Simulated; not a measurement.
Results of a calculation; reference values are marked as such.
All-electron atom: the holmium ion Ho42+ in [Ne] 3s2 3p5.75 3d7 4p0.25 (fractional occupations, a model configuration).

Level of theory: Dirac Kohn-Sham, BLYP, spin-unpolarised, spherical densities, point nucleus; open shells fill j = l - 1/2 first (a radial shooting solver on a logarithmic mesh with Libxc functionals).

Energy parts (hartree):
| part | energy |
|---|---|
| total | -11319.1768 |
| kinetic | 12568.6791 |
| electron-nucleus | -25742.4431 |
| Hartree | 2048.2737 |
| exchange-correlation | -193.6866 |

Orbitals (lengths in bohr, moments of r in powers of bohr; <r^-3> diverges for s and p1/2):
orbital  occ.  eigenvalue (hartree)      <r^2>       <r^4>  <r^-3>
1s1/2       2             -2118.528  0.0005878   9.243e-07       -
2s1/2       2             -419.6337   0.009028   0.0001410       -
2p1/2       2             -403.7478   0.006516  0.00008627       -
2p3/2       4             -371.9804   0.007714   0.0001161   11690
3s1/2       2             -147.9046    0.05589    0.004637       -
3p1/2       2             -141.2910    0.05119    0.004062       -
3p3/2    3.75             -134.0239    0.05692    0.004970    2786
3d3/2       4             -123.3281    0.04358    0.003243   480.5
3d5/2       3             -121.6797    0.04512    0.003448   422.5
4p1/2    0.25             -71.02689     0.2079     0.06067       -
4p3/2       0             -68.50044     0.2241     0.07023   986.9

The highest occupied level is 4p1/2 at -1932.7 eV. The density falls to 0.001 e/bohr^3 at r = 0.88 bohr. Summed over all electrons, <r^2> = 0.8524 bohr^2, which gives a Langevin (diamagnetic) susceptibility term of -0.675 x 10^-6 cm^3/mol.

Timing: the calculation behind this needed 0.08 s of wall time on one thread (processor not recorded).
